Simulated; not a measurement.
Values are calculated unless marked as measured or tabulated.
All-electron atom: Rf III in [Rn] 5f14 7s1 7p1 (not the ground configuration). Code: a radial shooting solver on a logarithmic mesh with Libxc functionals. Model: scalar-relativistic Kohn-Sham, BLYP, spin-polarised, spherical densities, point nucleus; open shells are filled with parallel spins first (spin-orbit coupling, left out, can overturn this in heavy ions).

Unscreened Slater integrals over Kohn-Sham orbitals (cm^-1). They are taken over the spin-up orbitals.

F0(7p,7p): 54249
F2(7p,7p): 30169
F0(7p,7s): 60271
G1(7p,7s): 32984
F0(7p,5f): 70054
F2(7p,5f): 11620
G2(7p,5f): 3093.3
G4(7p,5f): 2767.0
F0(7p,6p): 67543
F2(7p,6p): 17663
G0(7p,6p): 3233.8
G2(7p,6p): 4533.8
F0(7s,7s): 70763
F0(7s,5f): 89293
G3(7s,5f): 4767.3
F0(7s,6p): 85191
G1(7s,6p): 10353
F0(5f,5f): 213050
F2(5f,5f): 106240
F4(5f,5f): 69712
F6(5f,5f): 51343
F0(5f,6p): 158500
F2(5f,6p): 66436
G2(5f,6p): 38970
G4(5f,6p): 29407
F0(6p,6p): 137050
F2(6p,6p): 75002

Derived for the open shells (J is the average intra-shell exchange parameter used in DFT+U). 7p: J = F2/5 = 6034 cm^-1.

Time and hardware: the run behind this took 0.56 s of wall time on one thread (processor not recorded).
